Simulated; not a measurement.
Harmonic frequencies (cm⁻¹) at PBE0-D4/def2-TZVP from the program: 43, 91, 154, 362, 401, 603, 694, 728, 760, 790, 943, 954, 957, 1071, 1246, 1315, 1380, 2254, 2263, 2276, 3141.

Each molecule was computed in one conformer, which needn't be the lowest.

Q: Which molecule is it?
A. `O[SiH](F)CCl`
B. `CO[SiH](F)Cl`
C. `FC(Cl)O[SiH3]`
D. `OC(F)([SiH3])Cl`

A: C.

Wall times of runs on species here: PBE0-D4/def2-TZVP vibrational analysis (4 runs), 58 s to 2 min each. They ran on 4 threads of AMD EPYC 7B13 or Intel Xeon 6975P-C (where recorded). Some shared hosts; development build.
